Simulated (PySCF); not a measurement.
# How methods differ on the ionisation energy of Db⁹²⁺

Db⁹²⁺ [Ne] 3s2 3p1 (2P) → Db⁹³⁺ [Ne] 3s2 (1S), as a difference of total energies. Computed with PySCF 2.14 in an even-tempered Gaussian basis (16 s from 37 bohr⁻², ratio 2.5; 13 p from 48 bohr⁻², ratio 2.5; 4 d from 180 bohr⁻², ratio 2.7; 4 f from 270 bohr⁻², ratio 2.7), with the spin-free X2C one-electron Hamiltonian (Gaussian nucleus). Correlated levels: outer shells: 1s2 frozen; virtual orbitals above 40 to 60 times the deepest correlated orbital energy dropped. The calculations carry no spin-orbit coupling.

```
                method  ionisation energy (eV)
                   UHF                 14876.1
                   LDA                 14876.2
                   PBE                 14880.0
                  PBE0                 14879.4
                r2SCAN                 14879.7
                  BLYP                 14882.0
                 M06-L                 14877.0
    MP2 (outer shells)                 14877.1
SCS-MP2 (outer shells)                 14877.0
```

A first-order spin-orbit estimate (lowest level to lowest level, LS coupling) adds 1180.9 eV.

Breit and QED terms and the two-electron picture change are absent.

First order in ζ underestimates the shift of j = l − 1/2 levels at high Z.

For comparison: 16400 ± 400 eV (theoretical estimate listed by NIST; NIST Atomic Spectra Database, ionization energies).
